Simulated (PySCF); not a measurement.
Lowest triplet excitation (TDA) (eV) of eight silicon and germanium compounds: TDA-PBE beside TDA-LC-ωPBE, computed with PySCF for isolated molecules in the bases named; differences from unrounded values. The eight are the first of their class met in an unordered collection, after screening for sound electronic states; none was chosen by its value. Each molecule has one DFT geometry for both levels.

| molecule | basis | TDA-LC-ωPBE |
|---|---|---|
| C3H7ClOSi, SMILES [Si@@H](O)(C)C(Cl)=C | def2-SVPD | 3.86 |
| CH₁₁NOSi₃, SMILES [SiH3][Si@H](O)CN[SiH3] | def2-SVPD | 5.68 |
| C3H8FNSi, SMILES C=C[Si@H](F)NC | def2-SVPD | 4.06 |
| CH8ClFSi3, SMILES C[Si@H](Cl)[Si@@H](F)[SiH3] | def2-SVPD | 4.96 |
| C2H10O2Si2, SMILES OC[SiH]([SiH3])CO | def2-SVPD | 6.22 |
| C₂H₅FO₂Si, SMILES O=CC[Si@H](O)F | def2-SVPD | 3.72 |
| CH8FNSi2, SMILES [C@H](N)([SiH2]F)[SiH3] | def2-SVPD | 6.32 |
| Ge(H)2(Et)(OH) (C2H8GeO), SMILES [CH2](C)[GeH2][OH] | def2-SVPD | 6.67 |

Q: Estimate the TDA-PBE values and say how TDA-PBE differs from TDA-LC-ωPBE over the set. (The exact figures need the calculation; the answer reports its results.)

A: 
```tsv
molecule	TDA-PBE	difference
C3H7ClOSi, SMILES [Si@@H](O)(C)C(Cl)=C	3.97	0.11
CH₁₁NOSi₃, SMILES [SiH3][Si@H](O)CN[SiH3]	4.01	-1.67
C3H8FNSi, SMILES C=C[Si@H](F)NC	4.16	0.10
CH8ClFSi3, SMILES C[Si@H](Cl)[Si@@H](F)[SiH3]	4.35	-0.61
C2H10O2Si2, SMILES OC[SiH]([SiH3])CO	4.81	-1.41
C₂H₅FO₂Si, SMILES O=CC[Si@H](O)F	3.53	-0.19
CH8FNSi2, SMILES [C@H](N)([SiH2]F)[SiH3]	5.04	-1.27
Ge(H)2(Et)(OH) (C2H8GeO), SMILES [CH2](C)[GeH2][OH]	5.54	-1.13
```
TDA-PBE lies below TDA-LC-ωPBE in 6 and above it in 2 of the eight; the mean signed difference is -0.76 and the largest -1.67 eV.
